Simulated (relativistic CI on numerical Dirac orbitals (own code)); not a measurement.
# Fr⁴⁷⁺: sensitivity of the levels to the model

Base calculation: Dirac-Coulomb-Breit CI, orbitals from a KLI potential per configuration, QED by a radiative potential, unscaled Slater integrals.

Configurations in the expansion (outside the closed core [Ar] 3d10): 4s2 4p6 4d4, 4s2 4p6 4d3 4f, 4s2 4p5 4d5, 4s 4p6 4d5, 4s 4p6 4d4 4f, 4s2 4p6 4d3 5s, 4s2 4p6 4d3 5d, 4s2 4p6 4d3 5g, 4p6 4d6, 4p5 4d7, 4s2 4p6 4d2 5s2, 4s2 4p6 4d 4f 5s2, 4s 4p6 4d2 4f 5s2, 4s2 4p6 4d 5s2 5d. Double excitations out of closed p, d and f shells are left out; levels of such configurations are missing from the list, as are those of other unlisted configurations, and high levels can miss mixing partners.

Variants: (1) only the first 3 configurations. Shifts of the energy above 4s2 4p6 4d4 3P_0, in cm⁻¹, for the lowest level and the first level of each name with at least 55 % of one term (blank where a level changes its place among those of its configuration and J or its character, or is not in the variant):

| Level | Base | Δ(1) |
| --- | --- | --- |
| 4s2 4p6 4d4 3P_0 | 0 | 0 |
| 4s2 4p6 4d4 5D_1 | 310277 | -992 |
| 4s2 4p6 4d4 5D_0 | 657144 | +19 |
| 4s2 4p6 4d4 3H_5 | 697735 | -1108 |
| 4s2 4p6 4d4 3G_5 | 1054573 | -431 |
| 4s2 4p6 4d4 1S_0 | 1123318 | +5558 |
| 4s2 4p6 4d4 3P_1 | 1154274 | +2091 |
| 4s2 4p6 4d4 1G_4 | 1160654 | +666 |

At this charge energies of transitions that change n are usually good to better than 1 %, and those within a shell (Δn = 0) to a few per cent.

Ionisation energy from the two ground configurations alone: base 2563.87 eV. The NIST ASD value (theoretical) is 2564 eV.

LS names give the leading component of a level, which can be under half, so a name can repeat, a term be missing and a line seem to break the LS rules.

Of two timed runs behind this, the shorter needed 0.33 s of wall time and the longer 1.4 s, on one thread of Arm Neoverse V2. The hosts were shared, so the times are rough.
